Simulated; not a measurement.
Consider the ligand exchange at the Si–S bond: `[SiH3]S[CH2][GeH3]` + `NBO` → `OBN[SiH3]` + `S[CH2][GeH3]`.

Computed with an electronic-structure code on PBE0-D4/def2-TZVP structures; ΔE is electronic, products minus reactants. CCSD(T)/CBS adds triple-zeta CCSD(T) − MP2 to the extrapolated MP2 energy (def2 sets, frozen cores). This one scheme is used for every species. Functionals use def2-TZVPP. For Ge outer-core shells are correlated without core-valence functions, which leaves a few kJ/mol of doubt a bond. Scalar relativity is left out up to krypton. One conformer a species, not always the lowest.

`[SiH3]S[CH2][GeH3]`:

Cartesian coordinates in Å:
```
Si -0.840 1.430 -1.868
S 0.733 0.879 -0.548
C -0.123 -0.425 0.383
Ge 1.089 -1.186 1.732
H -0.315 2.516 -2.732
H -1.261 0.270 -2.698
H -2.024 1.908 -1.105
H -1.000 -0.017 0.888
H -0.444 -1.223 -0.290
H 1.534 -0.079 2.699
H 0.337 -2.282 2.506
H 2.314 -1.791 1.033
```

`NBO`:

```xyz
7

N    -0.476   -0.601    0.744
B     0.013    0.361   -0.143
O     0.959   -0.011   -1.064
H    -0.161   -1.557    0.735
H    -1.167   -0.395    1.440
H    -0.398    1.489   -0.088
H     1.230    0.715   -1.624
```

`OBN[SiH3]`:

Cartesian coordinates in Å:
```
O -1.249 -0.800 -1.026
B -0.096 -1.249 -0.441
N 0.650 -0.319 0.310
Si 0.235 1.354 0.560
H -1.712 -1.475 -1.522
H 0.265 -2.388 -0.563
H 1.498 -0.653 0.738
H -1.064 1.496 1.265
H 0.162 2.097 -0.723
H 1.312 1.937 1.401
```

`S[CH2][GeH3]`:

Z-matrix (Å, degrees):
```
C
Ge 1 1.962
S 1 1.808 2 112.6
H 1 1.091 2 111.2 3 -125.2
H 1 1.092 2 108.8 3 116.5
H 2 1.541 1 110.6 3 176.5
H 2 1.539 1 108.3 3 56.9
H 2 1.535 1 109.4 3 -62.4
H 3 1.343 1 97.4 2 -52.6
```

```json
{"level": "BHLYP-D4", "ΔE (kJ/mol)": "7.7"}
{"level": "r2SCAN", "ΔE (kJ/mol)": "14.0"}
{"level": "SCS-MP2/def2-TZVPP", "ΔE (kJ/mol)": "6.6"}
{"level": "CCSD/CBS(def2)", "ΔE (kJ/mol)": "8.1"}
```

Question: What does CCSD(T)/CBS give? (An estimate is asked.)

Answer: Computed: +10.2 kJ/mol. The listed levels differ from it by -2.5, 3.8, -3.6, -2.1 kJ/mol.

Largest T1 diagnostic among the species: 0.012.

At CCSD(T), def2-SVP lies −5.6 kJ/mol from the extrapolated value and def2-TZVPP −2.7 kJ/mol. Leaving LDA and LC-ωPBE aside and taking each functional with its dispersion term where it has one, the values, not all of them listed here, spread over 13.7 kJ/mol, from CAM-B3LYP-D4 to PBE-D4. LDA lies −3.5 kJ/mol from PBE without D4.

CCSD(T)/CBS has its own doubt, a few kJ/mol and more with outer-core shells, so smaller differences from it don't rank the levels.

Wall-clock times of runs on species here (7 to 12 atoms): PBE-D4/def2-TZVPP single point (4 runs), 1.5 to 3.6 s each; PBE0-D4/def2-TZVPP single point (4 runs), 1.8 to 4.4 s each; CCSD(T)/def2-SVP single point (4 runs), 1.8 to 9.1 s each; CAM-B3LYP-D4/def2-TZVPP single point (4 runs), 2.2 to 5.5 s each; PBE0-D4/def2-TZVP relaxation (4 runs), 14 to 32 s each; PBE0-D4/def2-TZVP vibrational analysis (4 runs), 62 s to 3.5 min each. They ran on 2 to 4 threads of various Arm Neoverse and Intel Xeon processors (where recorded). Some hosts were shared, so the times are rough. The program was a development build.
